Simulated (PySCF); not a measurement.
Geometry:
| atom | x (Å) | y (Å) | z (Å) |
| --- | --- | --- | --- |
| Zn1 | -0.262 | -0.390 | 0.709 |
| C2 | -0.269 | -0.420 | 2.658 |
| H3 | -0.741 | 0.487 | 3.073 |
| H4 | 0.755 | -0.471 | 3.064 |
| H5 | -0.824 | -1.288 | 3.050 |
| C6 | -0.249 | -0.362 | -1.249 |
| C7 | 0.556 | 0.772 | -1.884 |
| H8 | -1.299 | -0.316 | -1.594 |
| H9 | 0.126 | -1.338 | -1.606 |
| H10 | 0.525 | 0.741 | -2.987 |
| H11 | 0.180 | 1.765 | -1.585 |
| H12 | 1.619 | 0.738 | -1.597 |

[PySCF: GIAO B3LYP/pcSseg-1 (pcSseg-2 on Zn) shieldings; structure optimised with PBE0-D3(BJ)/def2-SVP; one conformer; no solvent; one averaged value for each set of equivalent atoms; relativity neglected]

Scale: ¹³C (σref 179.24) and ¹H (σref 31.38) vs TMS (reference shieldings calculated alike).

```csv
atoms,nucleus,count,δ (ppm)
C2,¹³C,1,-12.2
H3/H4/H5,¹H,3,-0.42
C6,¹³C,1,?
H10/H11/H12,¹H,3,1.24
C7,¹³C,1,?
H8/H9,¹H,2,0.39
```

Fill in the missing shifts.

## Answers


- C7: 12.7 ppm, carbon bonded to C, 3 H
- C6: 7.3 ppm, carbon bonded to C, Zn, 2 H

Shifts are as computed, not scaled to solution data. Of 1211 compounds with measured shifts, 218 miss one by over three times the rms of a fit or turn the order of signals round; such compounds aren't used in these exercises.

Timing: the B3LYP/pcSseg-1 Zn:pcSseg-2 NMR shielding run behind this (12 atoms in its input) needed 18 s (wall time) on one thread of Intel Xeon Platinum 8259CL, with a peak memory of 0.92 GiB. The host was shared, so the time is rough.
